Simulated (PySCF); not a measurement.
Isomers of C2H10N2Si, mass 90.061 u with the commonest isotopes. Computed with PBE0-D3(BJ)/def2-SVP geometry optimisation, gas phase in PySCF. One conformer each, none proved a minimum here; rigid rotors.

Task: Order these by radius of gyration √(Σ m r²/M), largest first.
A. `[CH3:1][N:2]([CH3:3])[SiH2:4][NH2:5]` with C1–N2–Si4–N5 148°, N2–Si4–N5–H -63° and 144°
B. `[CH3:1][CH2:2][NH:3][SiH2:4][NH2:5]` with C1–C2–N3–Si4 -92°, C2–N3–Si4–N5 -151°, N3–Si4–N5–H -151° and 61°
C. Si(NH2)2Me2 (`[Si](N)(C)(C)N`)
D. `[H][Si]([H])(NC)NC` (SiH2(NHMe)2)
E. `[CH3:1][CH2:2][SiH:3]([NH2:4])[NH2:5]` with C1–C2–Si3–N4 -57°, C2–Si3–N4–H 91° and -60°, C2–Si3–N5–H -36° and 180°

Result: B (1.903 Å), D (1.802 Å), E (1.725 Å), A (1.683 Å), C (1.599 Å).

Task: Order these by out-of-plane moment Σ m c² = (Ia + Ib − Ic)/2, smallest first.
A. Si(NH2)2Me2, `C[Si](C)(N)N`
B. `[CH3:1][N:2]([CH3:3])[SiH2:4][NH2:5]` with C1–N2–Si4–N5 148°, N2–Si4–N5–H -63° and 144°
C. `[CH3:1][CH2:2][NH:3][SiH2:4][NH2:5]` with C1–C2–N3–Si4 -92°, C2–N3–Si4–N5 -151°, N3–Si4–N5–H -151° and 61°
D. `[H][Si]([H])(NC)NC` (SiH2(NHMe)2)

Result: D (12.61 u·Å²), C (13.67 u·Å²), B (14.30 u·Å²), A (68.07 u·Å²).

Task: Order these by rotational constant B, smallest first.
A. `[CH3:1][N:2]([CH3:3])[SiH2:4][NH2:5]` with C1–N2–Si4–N5 148°, N2–Si4–N5–H -63° and 144°
B. SiH2(NHMe)2, `[H][Si]([H])(NC)NC`
C. `[CH3:1][CH2:2][NH:3][SiH2:4][NH2:5]` with C1–C2–N3–Si4 -92°, C2–N3–Si4–N5 -151°, N3–Si4–N5–H -151° and 61°
D. Si(NH2)2Me2 (`C[Si](C)(N)N`)

Result: C (1698 MHz), B (2142 MHz), A (2653 MHz), D (3292 MHz).

```csv
SMILES,point group,Ia (u·Å²),Ib (u·Å²),Ic (u·Å²),κ,μa (D),μb (D),μc (D)
[H][Si]([H])(NC)NC,C1,69.02,235.89,279.69,-0.88,0.34,0.82,0.68
CCN[SiH2]N,C1,42.33,297.55,312.54,-0.98,0.43,0.94,0.21
CN(C)[SiH2]N,C1,78.80,190.51,240.70,-0.74,0.49,0.63,0.70
CC[SiH](N)N,C1,91.00,191.08,253.96,-0.63,0.28,0.06,0.52
C[Si](C)(N)N,–,144.85,153.53,162.23,-0.06,0.38,0.76,0.95
```

Time and hardware: 5 timed runs behind this (PBE0-D3(BJ)/def2-SVP geometry optimisation; inputs of 15 atoms) took 33 s to 2 min of wall time each (median 70 s), on one thread of AMD EPYC 9R45 or Arm Neoverse N1 (where recorded). Some hosts were shared, so the times are rough.
